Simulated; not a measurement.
Reaction (formal hydrolysis of a C–B bond): `CBCBC` + H₂O → `CBCO` + `BC`

Calculated with an electronic-structure code (gas phase, PBE0-D4/def2-TZVP geometries, no zero-point term in ΔE). CCSD(T)/CBS adds triple-zeta CCSD(T) − MP2 to the extrapolated MP2 energy (def2 sets, frozen cores). This one scheme is used for every species. DFT in def2-TZVPP. B3LYP here is the variant with VWN-RPA as its local correlation; programs differ in this. HSE06 is defined as in plane-wave codes. One conformer a species, not always the lowest.

```tsv
level	ΔE (kJ/mol)	difference from CCSD(T)/CBS
LDA (SPW92)	126.5	-4.2
PBE-D4	125.2	-5.5
BLYP-D4	118.0	-12.7
r2SCAN-D4	126.4	-4.3
B97M-V	126.6	-4.1
PBE0-D4	126.4	-4.3
B3LYP-D4	119.2	-11.5
r2SCANh-D4	126.9	-3.8
r2SCAN0-D4	127.4	-3.3
HSE06-D4	126.3	-4.4
BHLYP-D4	118.0	-12.7
CAM-B3LYP-D4	116.6	-14.1
ωB97X-V	117.3	-13.4
ωB97M-V	122.9	-7.8
B2PLYP	119.8	-10.9
PBE-QIDH	128.6	-2.1
PBE	120.5	-10.2
revPBE	117.6	-13.1
BLYP	109.2	-21.5
r2SCAN	124.9	-5.8
PBE0	122.1	-8.6
r2SCANh	125.2	-5.5
HSE06	122.2	-8.5
BHLYP	111.9	-18.8
CAM-B3LYP	112.1	-18.6
LC-ωPBE	121.0	-9.7
RPA@PBE/def2-TZVPP	119.4	-11.3
MP2/def2-SVP	127.4	-3.3
CCSD/def2-SVP	116.2	-14.5
CCSD(T)/def2-SVP	118.6	-12.1
HF/def2-TZVPP	102.4	-28.3
MP2/def2-TZVPP	135.9	5.2
SCS-MP2/def2-TZVPP	125.1	-5.6
CCSD/def2-TZVPP	124.0	-6.7
CCSD(T)/def2-TZVPP	127.0	-3.7
HF/def2-QZVPP	102.8	-27.9
MP2/def2-QZVPP	138.2	7.5
SCS-MP2/def2-QZVPP	127.4	-3.3
HF/CBS(def2)	102.9	-27.8
CCSD/CBS(def2)	127.7	-3.0
CCSD(T)/CBS	130.7	0
```

Largest T1 diagnostic among the species: 0.011.

The D4 term adds +7.2 kJ/mol with B3LYP and +4.3 kJ/mol with PBE0; it sums over pairs of atoms, weighted by their polarisabilities, and B3LYP, whose exchange is more repulsive, gets the larger term. In def2-TZVPP, CCSD(T) changes the Hartree–Fock value by +24.6 kJ/mol (the triples alone add +3.0 kJ/mol) and MP2 changes it by +33.5 kJ/mol.

CCSD(T)/CBS has its own doubt, a few kJ/mol and more with outer-core shells, so smaller differences from it don't rank the levels.

Wall times of runs on species here (3 to 15 atoms): PBE0-D4/def2-TZVPP single point (4 runs), 0.2 to 3.1 s each; CAM-B3LYP-D4/def2-TZVPP single point (4 runs), 0.25 to 3.9 s each; r2SCAN0-D4/def2-TZVPP single point (4 runs), 0.4 to 4.8 s each; B97M-V/def2-TZVPP single point (4 runs), 0.55 to 9.5 s each; wB97M-V/def2-TZVPP single point (4 runs), 0.55 to 12 s each; PBE0-D4/def2-TZVP vibrational analysis (4 runs), 0.8 s to 2 min each. They ran on 2 to 4 threads of Arm Neoverse V2 or Intel Xeon 6975P-C (where recorded). Some hosts were shared, so the times are rough. The program was a development build.
